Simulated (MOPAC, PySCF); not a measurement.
C$_{11}$H$_{7}$N, SMILES `N#Cc1cccc2cccc-2c1`, neutral singlet in the gas phase. 

Cartesian coordinates (Å):
SMILES: N#Cc1cccc2cccc-2c1
```xyz
19

N     -3.7904    -2.4961     0.1225
C     -2.9110    -1.7370     0.1198
C     -1.8226    -0.7956     0.1168
C     -2.1693     0.5534     0.3539
C     -1.3631     1.6870     0.4142
C      0.0265     1.7926     0.2534
C      0.9517     0.7892    -0.0075
C      2.3420     0.9616    -0.1588
C      2.9244    -0.2935    -0.4123
C      1.9278    -1.2863    -0.4282
C      0.6814    -0.6752    -0.1830
C     -0.5401    -1.3314    -0.1223
H     -3.2370     0.7268     0.5139
H     -1.8895     2.6238     0.6149
H      0.4417     2.8020     0.3453
H      2.8651     1.9148    -0.0885
H      3.9888    -0.4709    -0.5724
H      2.0790    -2.3516    -0.5999
H     -0.5055    -2.4134    -0.2816
```
Charge 0, multiplicity 1.

All levels are single points at this geometry (B3LYP-D3(BJ)/def2-SVP); Pople sets use spherical d functions. Orbital energies aren't observables, and empty levels follow the basis.

```tsv
level	HOMO (eV)	LUMO (eV)	gap (eV)	dipole (D)	vertical IE, Delta-SCF (eV)
B3LYP-D3(BJ)/def2-TZVP in PySCF	-6.12	-2.86	3.25	4.81	7.81
B3LYP/3-21G in PySCF	-5.83	-2.47	3.36	4.15	–
B3LYP/6-311+G** in PySCF	-6.15	-2.90	3.25	4.82	–
B3LYP/6-31G* in PySCF	-5.78	-2.48	3.31	4.61	7.55
BP86/6-31G* in PySCF	-5.29	-3.19	2.09	4.59	–
PBE/6-31G* in PySCF	-5.20	-3.10	2.09	4.55	7.57
HF/3-21G in PySCF	-7.59	0.79	8.37	4.35	–
PM6 in MOPAC	-8.55	-1.67	6.88	3.61	–
PM7 in MOPAC	-8.63	-1.76	6.86	3.76	–
```
